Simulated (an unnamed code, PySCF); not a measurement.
Reaction R1 → P1, each structure at its B3LYP-D3(BJ)/def2-TZVP stationary point, reached from a drawn start; harmonic modes at that level show minima.
R1, ClH6NSi (SMILES N.[SiH3]Cl) (charge 0, multiplicity 1):
```xyz
9

Si     0.6697     0.7225     0.6267
Cl     1.8812     2.0293     1.7598
H      1.6174     0.1114    -0.3190
H     -0.3212     1.6208     0.0127
H      0.1244    -0.1995     1.6357
N     -0.8353    -0.9011    -0.7815
H     -0.8150    -0.6580    -1.7658
H     -0.5200    -1.8609    -0.6942
H     -1.8011    -0.8645    -0.4744
```
P1, ClH6NSi (SMILES Cl.N[SiH3]) (charge 0, multiplicity 1, Z-matrix in Å and degrees):
```
N
H 1 1.0126
H 1 1.0126 2 108.70
Si 1 1.7541 2 116.64 3 -134.39
H 4 1.4765 1 106.88 2 -174.30
H 4 1.4765 5 111.48 1 -116.45
H 4 1.4840 5 108.99 6 -120.35
H 1 1.8013 2 102.90 3 108.60
Cl 8 1.3296 3 154.54 1 178.17
```

P less R. No zero-point or thermal terms. One arrangement of each flexible species, with no search for the lowest. No counterpoise correction.

Frozen-core correlation throughout. CBS: X⁻³ extrapolation of the correlation energy, Hartree–Fock from the larger set.

Codes used: unnamed code; PySCF for the D3/D4 terms. All values are computed, each at the level named.

Task: What reaction energy does B3LYP/def2-TZVPPD give?

Result: 10.3 kcal/mol

Task: Predict the reaction energy from MP2/CBS(aug-cc-pV(T+d)Z, aug-cc-pV(Q+d)Z) + ΔCCSD(T)/aug-cc-pV(T+d)Z.

Result: 11.7 kcal/mol

Task: Predict the reaction energy from PBE0-D3(BJ)/def2-TZVPPD.

Result: 11.6 kcal/mol
